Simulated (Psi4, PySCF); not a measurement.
Conformational energy of SMILES COc1ccc(B(O)O)s1. Scanned: dihedral C1–O2–C3–S10; all other coordinates were relaxed at GFN2-xTB. Points at φ and −φ are mirror images. Heavy atoms are numbered in the order of the SMILES COc1ccc(B(O)O)s1, hydrogens after them in the order of the atoms that carry them; the mirror image has the same energies with the sign of each dihedral reversed.

- RKS-B3LYP/3-21G = restricted B3LYP/3-21G, density fitting // GFN2-xTB in PySCF
- RKS-B3LYP/6-31G* = restricted B3LYP/6-31G*, spherical d, density fitting // GFN2-xTB (PySCF)
- RKS-M06-2X/6-31G* = restricted M06-2X/6-31G*, spherical d, density fitting // GFN2-xTB run with PySCF
- PBE-D3(BJ)/def2-SVP // GFN2-xTB (Psi4)

Energies relative to the lowest point of each profile, in kJ/mol; the last columns give the difference from PBE-D3(BJ):

```json
[
 {"φ / °": "-150", "RKS-B3LYP/3-21G": "4.4", "RKS-B3LYP/6-31G*": "4.0", "RKS-M06-2X/6-31G*": "4.4", "PBE-D3(BJ)/def2-SVP": "5.1", "RKS-B3LYP/3-21G − PBE-D3(BJ)/def2-SVP": "-0.7", "RKS-B3LYP/6-31G* − PBE-D3(BJ)/def2-SVP": "-1.1", "RKS-M06-2X/6-31G* − PBE-D3(BJ)/def2-SVP": "-0.7"},
 {"φ / °": "-120", "RKS-B3LYP/3-21G": "10.5", "RKS-B3LYP/6-31G*": "9.3", "RKS-M06-2X/6-31G*": "10.3", "PBE-D3(BJ)/def2-SVP": "11.6", "RKS-B3LYP/3-21G − PBE-D3(BJ)/def2-SVP": "-1.1", "RKS-B3LYP/6-31G* − PBE-D3(BJ)/def2-SVP": "-2.3", "RKS-M06-2X/6-31G* − PBE-D3(BJ)/def2-SVP": "-1.3"},
 {"φ / °": "-90", "RKS-B3LYP/3-21G": "10.5", "RKS-B3LYP/6-31G*": "9.5", "RKS-M06-2X/6-31G*": "10.3", "PBE-D3(BJ)/def2-SVP": "11.7", "RKS-B3LYP/3-21G − PBE-D3(BJ)/def2-SVP": "-1.2", "RKS-B3LYP/6-31G* − PBE-D3(BJ)/def2-SVP": "-2.2", "RKS-M06-2X/6-31G* − PBE-D3(BJ)/def2-SVP": "-1.5"},
 {"φ / °": "-60", "RKS-B3LYP/3-21G": "9.1", "RKS-B3LYP/6-31G*": "8.1", "RKS-M06-2X/6-31G*": "9.1", "PBE-D3(BJ)/def2-SVP": "8.4", "RKS-B3LYP/3-21G − PBE-D3(BJ)/def2-SVP": "0.7", "RKS-B3LYP/6-31G* − PBE-D3(BJ)/def2-SVP": "-0.3", "RKS-M06-2X/6-31G* − PBE-D3(BJ)/def2-SVP": "0.6"},
 {"φ / °": "-30", "RKS-B3LYP/3-21G": "7.1", "RKS-B3LYP/6-31G*": "5.4", "RKS-M06-2X/6-31G*": "5.5", "PBE-D3(BJ)/def2-SVP": "2.9", "RKS-B3LYP/3-21G − PBE-D3(BJ)/def2-SVP": "4.3", "RKS-B3LYP/6-31G* − PBE-D3(BJ)/def2-SVP": "2.5", "RKS-M06-2X/6-31G* − PBE-D3(BJ)/def2-SVP": "2.7"},
 {"φ / °": "0", "RKS-B3LYP/3-21G": "6.1", "RKS-B3LYP/6-31G*": "4.0", "RKS-M06-2X/6-31G*": "3.8", "PBE-D3(BJ)/def2-SVP": "0.0", "RKS-B3LYP/3-21G − PBE-D3(BJ)/def2-SVP": "6.1", "RKS-B3LYP/6-31G* − PBE-D3(BJ)/def2-SVP": "4.0", "RKS-M06-2X/6-31G* − PBE-D3(BJ)/def2-SVP": "3.8"},
 {"φ / °": "30", "RKS-B3LYP/3-21G": "7.1", "RKS-B3LYP/6-31G*": "5.4", "RKS-M06-2X/6-31G*": "5.5", "PBE-D3(BJ)/def2-SVP": "2.9", "RKS-B3LYP/3-21G − PBE-D3(BJ)/def2-SVP": "4.3", "RKS-B3LYP/6-31G* − PBE-D3(BJ)/def2-SVP": "2.5", "RKS-M06-2X/6-31G* − PBE-D3(BJ)/def2-SVP": "2.7"},
 {"φ / °": "60", "RKS-B3LYP/3-21G": "9.1", "RKS-B3LYP/6-31G*": "8.1", "RKS-M06-2X/6-31G*": "9.1", "PBE-D3(BJ)/def2-SVP": "8.4", "RKS-B3LYP/3-21G − PBE-D3(BJ)/def2-SVP": "0.7", "RKS-B3LYP/6-31G* − PBE-D3(BJ)/def2-SVP": "-0.3", "RKS-M06-2X/6-31G* − PBE-D3(BJ)/def2-SVP": "0.6"},
 {"φ / °": "90", "RKS-B3LYP/3-21G": "10.5", "RKS-B3LYP/6-31G*": "9.5", "RKS-M06-2X/6-31G*": "10.3", "PBE-D3(BJ)/def2-SVP": "11.7", "RKS-B3LYP/3-21G − PBE-D3(BJ)/def2-SVP": "-1.2", "RKS-B3LYP/6-31G* − PBE-D3(BJ)/def2-SVP": "-2.2", "RKS-M06-2X/6-31G* − PBE-D3(BJ)/def2-SVP": "-1.5"},
 {"φ / °": "120", "RKS-B3LYP/3-21G": "10.5", "RKS-B3LYP/6-31G*": "9.3", "RKS-M06-2X/6-31G*": "10.3", "PBE-D3(BJ)/def2-SVP": "11.6", "RKS-B3LYP/3-21G − PBE-D3(BJ)/def2-SVP": "-1.1", "RKS-B3LYP/6-31G* − PBE-D3(BJ)/def2-SVP": "-2.3", "RKS-M06-2X/6-31G* − PBE-D3(BJ)/def2-SVP": "-1.3"},
 {"φ / °": "150", "RKS-B3LYP/3-21G": "4.4", "RKS-B3LYP/6-31G*": "4.0", "RKS-M06-2X/6-31G*": "4.4", "PBE-D3(BJ)/def2-SVP": "5.1", "RKS-B3LYP/3-21G − PBE-D3(BJ)/def2-SVP": "-0.7", "RKS-B3LYP/6-31G* − PBE-D3(BJ)/def2-SVP": "-1.1", "RKS-M06-2X/6-31G* − PBE-D3(BJ)/def2-SVP": "-0.7"},
 {"φ / °": "180", "RKS-B3LYP/3-21G": "0.0", "RKS-B3LYP/6-31G*": "0.0", "RKS-M06-2X/6-31G*": "0.0", "PBE-D3(BJ)/def2-SVP": "0.6", "RKS-B3LYP/3-21G − PBE-D3(BJ)/def2-SVP": "-0.6", "RKS-B3LYP/6-31G* − PBE-D3(BJ)/def2-SVP": "-0.6", "RKS-M06-2X/6-31G* − PBE-D3(BJ)/def2-SVP": "-0.6"}
]
```

RKS-B3LYP/3-21G is furthest from PBE-D3(BJ)/def2-SVP at 0 (6.1 kJ/mol, above); its mean absolute difference over the points is 1.9 kJ/mol.

RKS-B3LYP/6-31G* is furthest from PBE-D3(BJ)/def2-SVP at 0 (4.0 kJ/mol, above); its mean absolute difference over the points is 1.8 kJ/mol.

RKS-M06-2X/6-31G* is furthest from PBE-D3(BJ)/def2-SVP at 0 (3.8 kJ/mol, above); its mean absolute difference over the points is 1.5 kJ/mol.
